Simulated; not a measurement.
Ge3+, configuration [Ne] 3s2 3p5.5 3d10 4s1 4f0.5 (fractional occupations, a model configuration). Method: Dirac Kohn-Sham, PBEsol, spin-unpolarised, spherical densities, finite nucleus; open shells fill j = l - 1/2 first; Fermi nuclear charge, rms radius 4.0742 fm; computed with a radial shooting solver on a logarithmic mesh with Libxc functionals.

Radial electron density D(r) = 4 pi r^2 rho(r):

| r (bohr) | D(r) (e/bohr) |
|---|---|
| 0.006744 | 9.230 |
| 0.008995 | 14.00 |
| 0.012 | 20.24 |
| 0.01613 | 27.70 |
| 0.02151 | 34.58 |
| 0.02869 | 38.90 |
| 0.03827 | 38.78 |
| 0.05145 | 34.72 |
| 0.06862 | 31.68 |
| 0.09153 | 34.97 |
| 0.1231 | 43.11 |
| 0.1641 | 44.85 |
| 0.2189 | 34.73 |
| 0.2943 | 23.89 |
| 0.3925 | 24.89 |
| 0.5236 | 28.32 |
| 0.7039 | 21.86 |
| 0.9388 | 10.99 |
| 1.252 | 4.102 |
| 1.684 | 1.461 |
| 2.245 | 0.5381 |
| 2.995 | 0.1933 |
| 4.026 | 0.1372 |
| 5.37 | 0.09950 |
| 7.163 | 0.03147 |
| 9.63 | 0.003033 |

D(r) has 3 maxima, at r = 0.0329, 0.149, 0.515 bohr, and minima at 0.0697, 0.327 bohr, inside which lie 2.10, 10.99 electrons.

Timing: the calculation behind this took 0.11 s (wall time) on one thread (processor not recorded).
